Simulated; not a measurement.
U+, 91 electrons, occupied as [Rn] 5f(up 1.875, down 1.125) 7s2 (fractional occupations, a model configuration). Calculated with a radial shooting solver on a logarithmic mesh with Libxc functionals: scalar-relativistic Kohn-Sham, LDA (Slater exchange, Perdew-Wang correlation), spin-polarised, spherical densities, point nucleus.

Local quantities along the radius. ELF = 1/(1 + alpha^2) is the electron localisation function; alpha = (tau - tau_W)/tau_unif compares the Pauli kinetic energy density with that of the uniform gas (summed over spins); s = |grad rho|/(2 (3 pi^2)^(1/3) rho^(4/3)) is the reduced gradient. tau is taken from the large components.

r (bohr)     ELF    alpha       s
0.0006411  1.000  0.01754   1.206
0.0007524  1.000  0.01851   1.099
0.0008759  1.000  0.01962   1.011
0.001028   1.000  0.02102  0.9322
0.001206   0.999  0.02273  0.8649
0.001416   0.999  0.02485  0.8085
0.001648   0.999  0.02737  0.7639
0.001934   0.999  0.03071  0.7257
0.002269   0.999  0.03502  0.6957
0.002663   0.998  0.04069  0.6734
0.0031     0.998  0.04786  0.6591
0.003638   0.997  0.05812  0.6511
0.004269   0.995  0.07253  0.6501
0.00501    0.991  0.09334  0.6562
0.005833   0.985   0.1224  0.6682
0.006845   0.972   0.1686  0.6869
0.008032   0.945   0.2410  0.7099
0.009426   0.888   0.3560  0.7330
0.01097    0.784   0.5251  0.7467
0.01288    0.619   0.7838  0.7373
0.01511    0.451    1.102  0.6830
0.01773    0.351    1.360  0.5738
0.02081    0.343    1.385  0.4358
0.02423    0.418    1.179  0.3300
0.02843    0.556   0.8932  0.2823
0.03336    0.682   0.6830  0.2964
0.03915    0.742   0.5901  0.3490
0.04558    0.725   0.6159  0.4131
0.05349    0.617   0.7879  0.4673
0.06277    0.447    1.112  0.4597
0.07366    0.351    1.359  0.3543
0.08575    0.405    1.212  0.2356
0.1006     0.570   0.8690  0.2062
0.1181     0.692   0.6673  0.2734
0.1386     0.683   0.6821  0.3819
0.1613     0.523   0.9556  0.4587
0.1893     0.326    1.440  0.3900
0.2222     0.355    1.349  0.2007
0.2607     0.574   0.8622  0.1619
0.3035     0.705   0.6464  0.2569
0.3562     0.689   0.6725  0.4027
0.418      0.519   0.9629  0.5324
0.4905     0.329    1.428  0.5146
0.5756     0.371    1.302  0.3530
0.6701     0.569   0.8709  0.3223
0.7864     0.641   0.7478  0.4206
0.9229     0.540   0.9230  0.5338
1.083      0.406    1.210  0.5719
1.261      0.394    1.240  0.5381
1.48       0.496    1.008  0.5492
1.736      0.564   0.8789  0.6660
2.038      0.490    1.020  0.8518
2.372      0.323    1.446   1.020
2.784      0.209    1.944   1.086
3.267      0.242    1.770   1.083
3.833      0.448    1.111   1.244
4.463      0.704   0.6489   1.681
5.237      0.850   0.4197   2.574
6.146      0.886   0.3587   4.289
7.212      0.839   0.4377   7.816
8.396      0.642   0.7460   15.24
9.853      0.225    1.853   34.74

On this mesh the ELF has minima near r = 0.021, 0.074, 0.19, 0.49, 1.3, 2.8 bohr, which separate the shells, and maxima near 0.039 (0.74), 0.12 (0.69), 0.30 (0.71), 0.79 (0.64), 1.7 (0.56), 6.1 (0.89).

Time and hardware: the run behind this took 0.5 s of wall time on one thread (processor not recorded).
